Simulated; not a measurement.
Values are calculated unless marked as measured or tabulated.
Correlation energies from several functionals, in hartree. Species: Cd [Kr] 4d10 5s2; Cu+ [Ar] 3d10; Gd36+ [Ar] 3d10; Mn [Ar] 3d5 4s2; Ra+ [Rn] 7s1. Level of theory: non-relativistic Kohn-Sham, PBE, spin-polarised, spherical densities, point nucleus (a radial shooting solver on a logarithmic mesh with Libxc functionals). Every spin shell is full or empty, so the densities are truly spherical. Functionals are evaluated on that one density, not self-consistently.

functional       Cd      Cu+    Gd36+       Mn      Ra+
PW92        -4.5509  -2.5138  -3.4631  -2.0527  -9.1478
VWN5        -4.5708  -2.5258  -3.4753  -2.0627  -9.1840
PZ          -4.5491  -2.5092  -3.4734  -2.0420  -9.1586
Wigner      -2.5600  -1.4921  -1.5567  -1.2141  -4.6795
LYP         -2.4248  -1.3502  -1.5503  -1.0853  -4.7324
PW91        -2.7373  -1.4399  -1.8452  -1.1376  -5.7973
AM05        -4.2352  -2.3143  -3.2213  -1.8799  -8.6323
revTPSS     -2.5696  -1.3502  -1.6502  -1.0688  -5.4459
SCAN        -2.5396  -1.3407  -1.6167  -1.0584  -5.4393

Time and hardware: 5 timed runs behind this needed 0.21 to 0.45 s of wall time each (median 0.26 s), on one thread (processor not recorded).
